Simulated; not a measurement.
## Nudged elastic band run: ClGaH7N2P

Input:

```yaml
crystal:
  periodic: [false, false, false]
  atoms:
    - { symbol: Ga, position_ang: [-0.192779, -0.411303, -0.300432] }
    - { symbol: Cl, position_ang: [-0.298934, -1.036904, 1.772913] }
    - { symbol: "N", position_ang: [1.41966, 0.135643, -0.926838] }
    - { symbol: H, position_ang: [2.212353, 0.260224, -0.307058] }
    - { symbol: H, position_ang: [1.538622, 0.629891, -1.804626] }
    - { symbol: "N", position_ang: [-1.728137, -0.437959, -1.266019] }
    - { symbol: H, position_ang: [-2.561567, -0.886501, -0.900932] }
    - { symbol: H, position_ang: [-1.739364, -0.393645, -2.279582] }
    - { symbol: P, position_ang: [0.567873, 3.48077, 1.592875] }
    - { symbol: H, position_ang: [1.770051, 3.23048, 2.324997] }
    - { symbol: H, position_ang: [0.949648, 2.611101, 0.522822] }
    - { symbol: H, position_ang: [-0.148127, 2.443703, 2.267178] }
basis:
  gaussian: { orbitals: def2-SVP }
hamiltonian:
  xc: b3lyp
neb:
  order_check: false
  images: 9
  f_tol: 0.03
  max_iterations: 60
  final_atoms:
    - { symbol: Ga, position_ang: [0.1925541, 0.79094706, -0.458705] }
    - { symbol: Cl, position_ang: [-0.24998935, -0.53292585, 3.09968394] }
    - { symbol: "N", position_ang: [1.74805913, -0.01219878, -0.97603151] }
    - { symbol: H, position_ang: [1.7690615, -0.88946877, -1.48620915] }
    - { symbol: H, position_ang: [2.62959064, 0.15362934, -0.50247189] }
    - { symbol: "N", position_ang: [-1.36528344, 0.27867988, -1.2636799] }
    - { symbol: H, position_ang: [-1.45182118, -0.59835318, -1.76788698] }
    - { symbol: H, position_ang: [-2.27057412, 0.59752885, -0.93552198] }
    - { symbol: P, position_ang: [0.20961229, 2.53735316, 1.10714451] }
    - { symbol: H, position_ang: [1.39106428, 3.17210102, 0.6196157] }
    - { symbol: H, position_ang: [-0.69636622, 3.38752597, 0.40528302] }
    - { symbol: H, position_ang: [-0.11660862, 0.7406813, 2.85407724] }
  initial_path:
    images:
      - { positions_ang: [[-0.192779, -0.411303, -0.300432], [-0.298934, -1.036904, 1.772913], [1.41966, 0.135643, -0.926838], [2.212353, 0.260224, -0.307058], [1.538622, 0.629891, -1.804626], [-1.728137, -0.437959, -1.266019], [-2.561567, -0.886501, -0.900932], [-1.739364, -0.393645, -2.279582], [0.567873, 3.48077, 1.592875], [1.770051, 3.23048, 2.324997], [0.949648, 2.611101, 0.522822], [-0.148127, 2.443703, 2.267178]] }
      - { positions_ang: [[-0.14719284, -0.33022463, -0.23986868], [-0.2401518, -0.82803873, 1.93673814], [1.47968962, 0.12057788, -0.92886045], [2.21565403, 0.04054763, -0.48089853], [1.65808536, 0.70294558, -1.68640981], [-1.70642305, -0.3667823, -1.21041975], [-2.50017443, -0.89434262, -0.89972912], [-1.77014497, -0.17097001, -2.14868183], [0.46111681, 3.27583157, 1.43560021], [1.53044028, 3.08966922, 2.28374918], [0.92496744, 2.73727699, 0.40390267], [-0.11656744, 2.24900942, 2.23017597]] }
      - { positions_ang: [[-0.10160667, -0.24914626, -0.17930536], [-0.18136959, -0.61917345, 2.10056327], [1.53971924, 0.10551277, -0.9308829], [2.21895506, -0.17912873, -0.65473906], [1.77754871, 0.77600016, -1.56819361], [-1.6847091, -0.2956056, -1.15482051], [-2.43878186, -0.90218425, -0.89852625], [-1.80092595, 0.05170498, -2.01778165], [0.35436062, 3.07089313, 1.27832543], [1.29082955, 2.94885843, 2.24250136], [0.90028688, 2.86345297, 0.28498335], [-0.08500789, 2.05431585, 2.19317393]] }
      - { positions_ang: [[-0.05602051, -0.16806789, -0.11874204], [-0.12258739, -0.41030818, 2.26438841], [1.59974886, 0.09044765, -0.93290535], [2.22225609, -0.3988051, -0.82857959], [1.89701207, 0.84905473, -1.44997742], [-1.66299515, -0.2244289, -1.09922126], [-2.37738929, -0.91002587, -0.89732337], [-1.83170692, 0.27437997, -1.88688148], [0.24760443, 2.8659547, 1.12105064], [1.05121883, 2.80804765, 2.20125354], [0.87560631, 2.98962896, 0.16606402], [-0.05344833, 1.85962227, 2.1561719]] }
      - { positions_ang: [[-0.01043434, -0.08698952, -0.05817871], [-0.06380519, -0.20144291, 2.42821354], [1.65977848, 0.07538254, -0.93492779], [2.22555712, -0.61848147, -1.00242012], [2.01647542, 0.92210931, -1.33176122], [-1.6412812, -0.1532522, -1.04362201], [-2.31599672, -0.91786749, -0.8961205], [-1.86248789, 0.49705497, -1.75598131], [0.14084824, 2.66101626, 0.96377585], [0.8116081, 2.66723687, 2.16000572], [0.85092575, 3.11580494, 0.04714469], [-0.02188878, 1.66492869, 2.11916986]] }
      - { positions_ang: [[0.03515182, -0.00591115, 0.00238461], [-0.00502298, 0.00742237, 2.59203868], [1.7198081, 0.06031742, -0.93695024], [2.22885815, -0.83815784, -1.17626065], [2.13593878, 0.99516389, -1.21354503], [-1.61956724, -0.08207549, -0.98802276], [-2.25460415, -0.92570912, -0.89491762], [-1.89326886, 0.71972996, -1.62508113], [0.03409206, 2.45607783, 0.80650107], [0.57199738, 2.52642608, 2.1187579], [0.82624519, 3.24198093, -0.07177464], [0.00967078, 1.47023512, 2.08216783]] }
      - { positions_ang: [[0.06663228, 0.1534605, -0.08983331], [-0.05401626, -0.10064728, 2.69356773], [1.72545831, 0.04581418, -0.9447665], [2.13689882, -0.84842002, -1.23825035], [2.23466915, 0.82685698, -1.0713304], [-1.56871048, -0.00992442, -1.04315419], [-2.09404756, -0.86023793, -1.06951149], [-1.96872992, 0.69528974, -1.4871693], [0.0691961, 2.4723329, 0.86662976], [0.73581076, 2.65556107, 1.81892946], [0.52172291, 3.27108994, 0.02363689], [-0.0155851, 1.32432436, 2.23654971]] }
      - { positions_ang: [[0.09811273, 0.31283214, -0.18205123], [-0.10300953, -0.20871692, 2.79509678], [1.73110851, 0.03131094, -0.95258275], [2.04493949, -0.85868221, -1.30024005], [2.33339952, 0.65855007, -0.92911578], [-1.51785372, 0.06222666, -1.09828562], [-1.93349096, -0.79476674, -1.24410536], [-2.04419097, 0.67084951, -1.34925747], [0.10430015, 2.48858796, 0.92675844], [0.89962414, 2.78469606, 1.51910102], [0.21720063, 3.30019895, 0.11904842], [-0.04084098, 1.17841359, 2.3909316]] }
      - { positions_ang: [[0.12959319, 0.47220378, -0.27426916], [-0.1520028, -0.31678656, 2.89662583], [1.73675872, 0.0168077, -0.960399], [1.95298016, -0.8689444, -1.36222975], [2.4321299, 0.49024316, -0.78690115], [-1.46699696, 0.13437773, -1.15341705], [-1.77293437, -0.72929556, -1.41869924], [-2.11965202, 0.64640929, -1.21134564], [0.1394042, 2.50484303, 0.98688713], [1.06343752, 2.91383105, 1.21927258], [-0.08732166, 3.32930795, 0.21445996], [-0.06609686, 1.03250283, 2.54531348]] }
      - { positions_ang: [[0.16107364, 0.63157542, -0.36648708], [-0.20099608, -0.42485621, 2.99815489], [1.74240893, 0.00230446, -0.96821525], [1.86102083, -0.87920659, -1.42421945], [2.53086027, 0.32193625, -0.64468652], [-1.4161402, 0.20652881, -1.20854848], [-1.61237778, -0.66382437, -1.59329311], [-2.19511307, 0.62196907, -1.07343381], [0.17450824, 2.52109809, 1.04701582], [1.2272509, 3.04296603, 0.91944414], [-0.39184394, 3.35841696, 0.30987149], [-0.09135274, 0.88659207, 2.69969536]] }
      - { positions_ang: [[0.1925541, 0.79094706, -0.458705], [-0.24998935, -0.53292585, 3.09968394], [1.74805913, -0.01219878, -0.97603151], [1.7690615, -0.88946877, -1.48620915], [2.62959064, 0.15362934, -0.50247189], [-1.36528344, 0.27867988, -1.2636799], [-1.45182118, -0.59835318, -1.76788698], [-2.27057412, 0.59752885, -0.93552198], [0.20961229, 2.53735316, 1.10714451], [1.39106428, 3.17210102, 0.6196157], [-0.69636622, 3.38752597, 0.40528302], [-0.11660862, 0.7406813, 2.85407724]] }
```

Command:

```bash
$ dft run input.yaml --threads 4 --pin off --max-ram 5120MiB --backend cpu --events-out ev --progress --plain --runs-dir out
```

Output, in part (warnings, iteration lines):

```
NEB end point (image 0): max|allowed force component| = 1.879e-2 eV/Å (the criterion of neb.relax_end_points is 1.000e-2)
NEB end point (image 10): max|allowed force component| = 2.534e-2 eV/Å (the criterion of neb.relax_end_points is 1.000e-2)
NEB iter   1: max|band force component| = 1.948e1 eV/Å  barrier→ = 8.3782 eV  barrier← = 7.5744 eV  Δτ_max = 0.2000 Å  (313 SCF iters)
NEB iter   2: max|band force component| = 7.194e0 eV/Å  barrier→ = 3.0821 eV  barrier← = 2.2783 eV  Δτ_max = 0.2000 Å  (283 SCF iters)
NEB iter   3: max|band force component| = 3.783e0 eV/Å  barrier→ = 2.3193 eV  barrier← = 1.5155 eV  Δτ_max = 0.2000 Å  (270 SCF iters)
NEB iter   4: max|band force component| = 1.076e0 eV/Å  barrier→ = 1.9404 eV  barrier← = 1.1365 eV  Δτ_max = 0.2000 Å  (264 SCF iters)
NEB iter   5: max|band force component| = 7.914e-1 eV/Å  barrier→ = 1.6042 eV  barrier← = 0.8003 eV  Δτ_max = 0.2000 Å  (261 SCF iters)
NEB iter   6: max|band force component| = 8.087e-1 eV/Å  barrier→ = 1.5874 eV  barrier← = 0.7835 eV  Δτ_max = 0.1002 Å  (262 SCF iters)
NEB iter   7: max|band force component| = 6.913e-1 eV/Å  barrier→ = 1.5121 eV  barrier← = 0.7083 eV  Δτ_max = 0.1014 Å  (258 SCF iters)
NEB iter   8: max|band force component| = 4.034e-1 eV/Å  barrier→ = 1.4459 eV  barrier← = 0.6421 eV  CI = image 5  Δτ_max = 0.1011 Å  (256 SCF iters)
NEB iter   9: max|band force component| = 3.680e-1 eV/Å  barrier→ = 1.4409 eV  barrier← = 0.6370 eV  CI = image 5  Δτ_max = 0.1005 Å  (255 SCF iters)
NEB iter  10: max|band force component| = 3.508e-1 eV/Å  barrier→ = 1.4351 eV  barrier← = 0.6312 eV  CI = image 5  Δτ_max = 0.1000 Å  (257 SCF iters)
NEB iter  11: max|band force component| = 4.240e-1 eV/Å  barrier→ = 1.4247 eV  barrier← = 0.6208 eV  CI = image 5  Δτ_max = 0.0999 Å  (254 SCF iters)
NEB iter  12: max|band force component| = 5.382e-1 eV/Å  barrier→ = 1.4420 eV  barrier← = 0.6381 eV  CI = image 5  Δτ_max = 0.1008 Å  (255 SCF iters)
NEB iter  13: max|band force component| = 6.119e-1 eV/Å  barrier→ = 1.5000 eV  barrier← = 0.6961 eV  CI = image 5  Δτ_max = 0.2000 Å  (254 SCF iters)
NEB iter  14: max|band force component| = 5.502e-1 eV/Å  barrier→ = 1.5556 eV  barrier← = 0.7517 eV  CI = image 5  Δτ_max = 0.2000 Å  (258 SCF iters)
NEB iter  15: max|band force component| = 5.589e-1 eV/Å  barrier→ = 1.6123 eV  barrier← = 0.8084 eV  CI = image 5  Δτ_max = 0.1009 Å  (256 SCF iters)
NEB iter  16: max|band force component| = 5.855e-1 eV/Å  barrier→ = 1.6046 eV  barrier← = 0.8007 eV  CI = image 5  Δτ_max = 0.0500 Å  (254 SCF iters)
NEB iter  17: max|band force component| = 4.580e-1 eV/Å  barrier→ = 1.5924 eV  barrier← = 0.7885 eV  CI = image 5  Δτ_max = 0.0502 Å  (241 SCF iters)
NEB iter  18: max|band force component| = 1.780e-1 eV/Å  barrier→ = 1.5824 eV  barrier← = 0.7785 eV  CI = image 5  Δτ_max = 0.1008 Å  (240 SCF iters)
NEB iter  19: max|band force component| = 1.459e-1 eV/Å  barrier→ = 1.5564 eV  barrier← = 0.7526 eV  CI = image 5  Δτ_max = 0.1006 Å  (256 SCF iters)
NEB iter  20: max|band force component| = 2.392e-1 eV/Å  barrier→ = 1.5379 eV  barrier← = 0.7340 eV  CI = image 5  Δτ_max = 0.0502 Å  (258 SCF iters)
NEB iter  21: max|band force component| = 1.330e-1 eV/Å  barrier→ = 1.5333 eV  barrier← = 0.7295 eV  CI = image 5  Δτ_max = 0.0504 Å  (243 SCF iters)
NEB iter  22: max|band force component| = 8.103e-2 eV/Å  barrier→ = 1.5305 eV  barrier← = 0.7266 eV  CI = image 5  Δτ_max = 0.0504 Å  (239 SCF iters)
NEB iter  23: max|band force component| = 7.544e-2 eV/Å  barrier→ = 1.5302 eV  barrier← = 0.7263 eV  CI = image 5  Δτ_max = 0.0251 Å  (241 SCF iters)
NEB iter  24: max|band force component| = 6.550e-2 eV/Å  barrier→ = 1.5281 eV  barrier← = 0.7242 eV  CI = image 5  Δτ_max = 0.0125 Å  (240 SCF iters)
NEB iter  25: max|band force component| = 5.322e-2 eV/Å  barrier→ = 1.5278 eV  barrier← = 0.7240 eV  CI = image 5  Δτ_max = 0.0125 Å  (227 SCF iters)
NEB iter  26: max|band force component| = 5.431e-2 eV/Å  barrier→ = 1.5277 eV  barrier← = 0.7239 eV  CI = image 5  Δτ_max = 0.0251 Å  (225 SCF iters)
NEB iter  27: max|band force component| = 5.554e-2 eV/Å  barrier→ = 1.5277 eV  barrier← = 0.7238 eV  CI = image 5  Δτ_max = 0.0251 Å  (237 SCF iters)
NEB iter  28: max|band force component| = 5.533e-2 eV/Å  barrier→ = 1.5276 eV  barrier← = 0.7238 eV  CI = image 5  Δτ_max = 0.0251 Å  (237 SCF iters)
NEB iter  29: max|band force component| = 5.478e-2 eV/Å  barrier→ = 1.5276 eV  barrier← = 0.7238 eV  CI = image 5  Δτ_max = 0.0251 Å  (237 SCF iters)
NEB iter  30: max|band force component| = 5.535e-2 eV/Å  barrier→ = 1.5276 eV  barrier← = 0.7238 eV  CI = image 5  Δτ_max = 0.0251 Å  (237 SCF iters)
NEB iter  31: max|band force component| = 5.818e-2 eV/Å  barrier→ = 1.5276 eV  barrier← = 0.7238 eV  CI = image 5  Δτ_max = 0.0251 Å  (238 SCF iters)
NEB iter  32: max|band force component| = 5.789e-2 eV/Å  barrier→ = 1.5276 eV  barrier← = 0.7238 eV  CI = image 5  Δτ_max = 0.0504 Å  (237 SCF iters)
NEB iter  33: max|band force component| = 5.892e-2 eV/Å  barrier→ = 1.5276 eV  barrier← = 0.7238 eV  CI = image 5  Δτ_max = 0.0503 Å  (232 SCF iters)
NEB iter  34: max|band force component| = 6.756e-2 eV/Å  barrier→ = 1.5276 eV  barrier← = 0.7238 eV  CI = image 5  Δτ_max = 0.0251 Å  (231 SCF iters)
NEB iter  35: max|band force component| = 7.164e-2 eV/Å  barrier→ = 1.5276 eV  barrier← = 0.7238 eV  CI = image 5  Δτ_max = 0.0125 Å  (231 SCF iters)
NEB iter  36: max|band force component| = 5.856e-2 eV/Å  barrier→ = 1.5276 eV  barrier← = 0.7238 eV  CI = image 5  Δτ_max = 0.0127 Å  (218 SCF iters)
NEB iter  37: max|band force component| = 5.952e-2 eV/Å  barrier→ = 1.5276 eV  barrier← = 0.7238 eV  CI = image 5  Δτ_max = 0.0251 Å  (214 SCF iters)
NEB iter  38: max|band force component| = 6.268e-2 eV/Å  barrier→ = 1.5276 eV  barrier← = 0.7238 eV  CI = image 5  Δτ_max = 0.0500 Å  (226 SCF iters)
NEB iter  39: max|band force component| = 6.953e-2 eV/Å  barrier→ = 1.5276 eV  barrier← = 0.7238 eV  CI = image 5  Δτ_max = 0.1007 Å  (233 SCF iters)
NEB iter  40: max|band force component| = 9.306e-2 eV/Å  barrier→ = 1.5276 eV  barrier← = 0.7238 eV  CI = image 5  Δτ_max = 0.1004 Å  (243 SCF iters)
NEB iter  41: max|band force component| = 1.197e-1 eV/Å  barrier→ = 1.5276 eV  barrier← = 0.7238 eV  CI = image 5  Δτ_max = 0.1022 Å  (232 SCF iters)
NEB iter  42: max|band force component| = 1.532e-1 eV/Å  barrier→ = 1.5276 eV  barrier← = 0.7238 eV  CI = image 5  Δτ_max = 0.1023 Å  (232 SCF iters)
NEB iter  43: max|band force component| = 1.794e-1 eV/Å  barrier→ = 1.5276 eV  barrier← = 0.7238 eV  CI = image 5  Δτ_max = 0.1016 Å  (239 SCF iters)
NEB iter  44: max|band force component| = 2.210e-1 eV/Å  barrier→ = 1.5276 eV  barrier← = 0.7238 eV  CI = image 5  Δτ_max = 0.1021 Å  (244 SCF iters)
NEB iter  45: max|band force component| = 2.556e-1 eV/Å  barrier→ = 1.5276 eV  barrier← = 0.7238 eV  CI = image 5  Δτ_max = 0.1023 Å  (240 SCF iters)
NEB iter  46: max|band force component| = 3.147e-1 eV/Å  barrier→ = 1.5276 eV  barrier← = 0.7238 eV  CI = image 5  Δτ_max = 0.1020 Å  (229 SCF iters)
NEB iter  47: max|band force component| = 3.357e-1 eV/Å  barrier→ = 1.5276 eV  barrier← = 0.7238 eV  CI = image 5  Δτ_max = 0.2000 Å  (225 SCF iters)
NEB iter  48: max|band force component| = 4.400e-1 eV/Å  barrier→ = 1.5276 eV  barrier← = 0.7238 eV  CI = image 5  Δτ_max = 0.2000 Å  (234 SCF iters)
NEB iter  49: max|band force component| = 3.823e-1 eV/Å  barrier→ = 1.5276 eV  barrier← = 0.7238 eV  CI = image 5  Δτ_max = 0.2000 Å  (235 SCF iters)
NEB iter  50: max|band force component| = 1.975e-1 eV/Å  barrier→ = 1.5276 eV  barrier← = 0.7238 eV  CI = image 5  Δτ_max = 0.2000 Å  (236 SCF iters)
NEB iter  51: max|band force component| = 3.509e-1 eV/Å  barrier→ = 1.5276 eV  barrier← = 0.7238 eV  CI = image 5  Δτ_max = 0.1010 Å  (237 SCF iters)
NEB iter  52: max|band force component| = 2.116e-1 eV/Å  barrier→ = 1.5276 eV  barrier← = 0.7238 eV  CI = image 5  Δτ_max = 0.1004 Å  (227 SCF iters)
NEB iter  53: max|band force component| = 1.757e-1 eV/Å  barrier→ = 1.5276 eV  barrier← = 0.7238 eV  CI = image 5  Δτ_max = 0.1001 Å  (226 SCF iters)
NEB iter  54: max|band force component| = 2.177e-1 eV/Å  barrier→ = 1.5276 eV  barrier← = 0.7238 eV  CI = image 5  Δτ_max = 0.1003 Å  (227 SCF iters)
NEB iter  55: max|band force component| = 2.180e-1 eV/Å  barrier→ = 1.5276 eV  barrier← = 0.7238 eV  CI = image 5  Δτ_max = 0.2000 Å  (228 SCF iters)
NEB iter  56: max|band force component| = 2.283e-1 eV/Å  barrier→ = 1.5276 eV  barrier← = 0.7238 eV  CI = image 5  Δτ_max = 0.2000 Å  (241 SCF iters)
NEB iter  57: max|band force component| = 2.592e-1 eV/Å  barrier→ = 1.5276 eV  barrier← = 0.7238 eV  CI = image 5  Δτ_max = 0.1007 Å  (228 SCF iters)
NEB iter  58: max|band force component| = 3.842e-1 eV/Å  barrier→ = 1.5276 eV  barrier← = 0.7238 eV  CI = image 5  Δτ_max = 0.0502 Å  (227 SCF iters)
NEB iter  59: max|band force component| = 1.380e-1 eV/Å  barrier→ = 1.5276 eV  barrier← = 0.7238 eV  CI = image 5  Δτ_max = 0.1002 Å  (220 SCF iters)
NEB iter  60: max|band force component| = 4.136e-1 eV/Å  barrier→ = 1.5276 eV  barrier← = 0.7238 eV  CI = image 5  Δτ_max = 0.0501 Å  (233 SCF iters)
Error: NEB band did not converge after 60 iterations: max|band force component| = 4.14e-1 eV/Å (threshold 3.0e-2); raise `neb.max_iterations` in a new run, which can start from the last band evaluated (`neb.initial_path`, with `crystal.atoms` and `neb.final_atoms` set to its first and last images), …
```

The run ended unconverged. The band didn't meet its force threshold, so its energies are provisional: the largest band force was still 0.41 eV/Å, and over the last iterations the top stayed at 1.53 eV. Neighbouring images lie up to 3.0 Å apart, so the band is torn or far too coarse. Inner images lie below an end point, which means an intermediate or an end that isn't the lowest structure nearby. The orbitals stay closed-shell, which can raise the energy where a bond breaks towards radicals; this wasn't checked here.

Final band (atoms are numbered from 1 in the order of the input):

| image | path coordinate (Å) | energy (kJ/mol) | Ga1–Cl2 (Å) | P9–H12 (Å) | Ga1–P9 (Å) |
| --- | --- | --- | --- | --- | --- |
| 0 | 0.00 | 0.0 | 2.17 | 1.43 | 4.39 |
| 1 | 2.63 | -1.8 | 2.17 | 1.42 | 3.47 |
| 2 | 5.25 | -7.7 | 2.21 | 1.42 | 2.79 |
| 3 | 7.88 | -2.1 | 2.20 | 1.42 | 2.75 |
| 4 | 10.49 | -4.7 | 2.20 | 1.42 | 2.80 |
| 5 | 13.10 | 147.4 | 2.53 | 1.87 | 2.49 |
| 6 | 16.09 | 88.2 | 4.14 | 3.38 | 2.35 |
| 7 | 19.08 | 85.6 | 3.75 | 2.99 | 2.35 |
| 8 | 22.07 | 38.3 | 3.03 | 3.97 | 2.32 |
| 9 | 25.09 | 49.5 | 3.20 | 3.81 | 2.33 |
| 10 | 28.12 | 77.6 | 3.82 | 2.53 | 2.35 |

Time of the run: 12 min on 4 threads of Intel(R) Xeon(R) 6975P-C (Granite Rapids), with other jobs on the host, peak memory 0.41 GiB.
